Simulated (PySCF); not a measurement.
## Bond length, frequency and bond energy of FrN by level of theory

State: ³Π (triplet), unpaired electrons σ ↑, π ↑. Set-up: PySCF, spin-free X2C with a Gaussian nucleus, basis sets Fr cc-pVTZ-X2C, N cc-pVTZ-DK. De refers to Fr + N in their high-spin ground configurations, without counterpoise correction. The functionals are run spin-unrestricted. A positive dipole means Fr(−)N(+).

```csv
Level,Re (Å),ωe (cm⁻¹),De (eV),μ (D),"CPU s a point (SCF and correlation, without the integrals)"
UHF,2.672,316,-0.69,-9.27,5.4
UHF-MP2,2.558,343,0.62,n/a,8.5
UHF-SCS-MP2,2.577,339,0.71,n/a,n/a
UHF-CCSD,2.576,335,0.62,n/a,n/a
UHF-CCSD(T),2.570,335,0.71,n/a,210
PBE,2.540,322,1.31,-7.47,3.2
revPBE,2.567,310,1.19,-7.62,4
r²SCAN,2.551,319,1.08,-7.90,4.5
PBE0,2.548,334,1.03,-7.94,8.7
M06,2.582,327,1.20,-8.06,6.6
BHandHLYP,2.590,332,0.78,-8.47,4.6
M06-2X,2.602,331,1.02,-8.65,6.6
ωB97X-V,2.570,334,1.19,-8.36,60
```

Task: Which functional lies closest to UHF-CCSD(T) in De, which farthest, and by how much do they differ from it?

Result: Closest is BHandHLYP (+2.0 pm in Re, -0.9 % in ωe, +0.07 eV in De against UHF-CCSD(T) in the same basis), farthest PBE (-3.0 pm in Re, -3.9 % in ωe, +0.60 eV in De). CCSD(T) converges more slowly with the basis than the functionals do and binds too weakly in this one, so the order can change at the basis-set limit.

Task: What does a quarter of exact exchange do here, going from PBE to PBE0?

Result: PBE0 less PBE: +0.8 pm in Re, +3.7 % in ωe, -0.28 eV in De. Exact exchange removes part of the self-interaction that spreads semilocal densities, and in most molecules shortens and stiffens the bond and lowers De; here Re goes the other way.

Task: What does the step from GGA to meta-GGA do here, going from PBE to r²SCAN?

Result: r²SCAN less PBE: +1.1 pm in Re, -0.9 % in ωe, -0.23 eV in De. 

Correlated steps freeze 35 core orbitals. These are scalar-relativistic numbers at best; spin–orbit coupling would shift them, the dissociation energy most. A negative De means that the minimum lies above the separated atoms at that level. The state is the lowest determinant that a PBE0 search found; another state may lie lower at other levels.

The whole job (state search and all levels along the bond) took about 38 min on 2 threads of Arm Neoverse V1 (shared host), peak memory 5 GiB.
